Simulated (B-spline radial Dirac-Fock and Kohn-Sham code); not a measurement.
Magnetic form factor of the 4d shell of Sg⁶⁶⁺

System: the Sg⁶⁶⁺ ion, [Kr] 4d4 (predicted ground configuration).

Method: configuration-average Dirac-Fock orbitals. Computed with a radial finite-basis atomic code. ⟨j_K⟩ is the integral of the 4d radial density with the spherical Bessel function j_K(4πsr), s = sin θ/λ.

```
s (Å⁻¹)    ⟨j0⟩    ⟨j2⟩    ⟨j4⟩
      0  1.0000  0.0000  0.0000
   0.05  0.9987  0.0005  0.0000
    0.1  0.9946  0.0021  0.0000
   0.15  0.9880  0.0048  0.0000
    0.2  0.9787  0.0085  0.0000
   0.25  0.9669  0.0132  0.0001
    0.3  0.9526  0.0188  0.0001
   0.35  0.9359  0.0253  0.0002
    0.4  0.9171  0.0326  0.0004
   0.45  0.8961  0.0407  0.0006
    0.5  0.8731  0.0495  0.0009
    0.6  0.8218  0.0687  0.0019
    0.7  0.7646  0.0895  0.0034
    0.8  0.7029  0.1111  0.0055
    0.9  0.6382  0.1328  0.0084
      1  0.5718  0.1539  0.0122
    1.1  0.5054  0.1735  0.0169
    1.2  0.4401  0.1912  0.0225
    1.4  0.3177  0.2185  0.0362
    1.6  0.2121  0.2333  0.0526
```

Radial moments of the shell: ⟨r²⟩ = 0.07302, ⟨r⁴⟩ = 0.007772, ⟨r⁶⟩ = 0.001076 in powers of bohr.
